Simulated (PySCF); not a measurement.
These 2 structures share the formula C4H5F3. Theory: PBE0-D3(BJ)/def2-SVP geometry optimisation, gas phase (PySCF 2.14.0). One conformer each; no zero-point energy, no entropy. No frequencies were run at this level. Point groups hold within 0.08 Å.

Problem. Rank from lowest to highest electronic energy at this level (kcal/mol).
A. 1,1,2-trifluoro-2-methylcyclopropane (`C[C@]1(F)CC1(F)F`)
B. `FC(F)(F)C1CC1`

Solution. B (0.0), A (22.0).

```csv
SMILES,E (Eh),E rel (kcal/mol),dipole (D),point group,"A, B, C (MHz)"
FC(F)(F)C1CC1,-454.15461,0.0,2.32,Cs,"4466, 2155, 2029"
C[C@]1(F)CC1(F)F,-454.11955,22.0,2.24,C1,"3668, 2546, 1966"
```

Problem. How do the relative energies change in single points at PBE0/pcSseg-1 (no added dispersion term) on the same geometries?

Solution. 
```json
{"SMILES": "FC(F)(F)C1CC1", "PBE0-D3(BJ)/def2-SVP (kcal/mol)": "0.0", "PBE0/pcSseg-1 (kcal/mol)": "0.0", "shift": "0.0"}
{"SMILES": "C[C@]1(F)CC1(F)F", "PBE0-D3(BJ)/def2-SVP (kcal/mol)": "22.0", "PBE0/pcSseg-1 (kcal/mol)": "21.1", "shift": "-0.9"}
```

Each column counts from its own lowest isomer. The order is unchanged; the largest shift is 0.9 kcal/mol.

Wall-clock times with 12 atoms in the input: PBE0/pcSseg-1 NMR shielding (2 runs), 9.5 to 14 s each; PBE0-D3(BJ)/def2-SVP geometry optimisation (2 runs), 35 to 66 s each. They ran on one thread (processor not recorded). The times give a sense of scale, and aren't a controlled comparison.
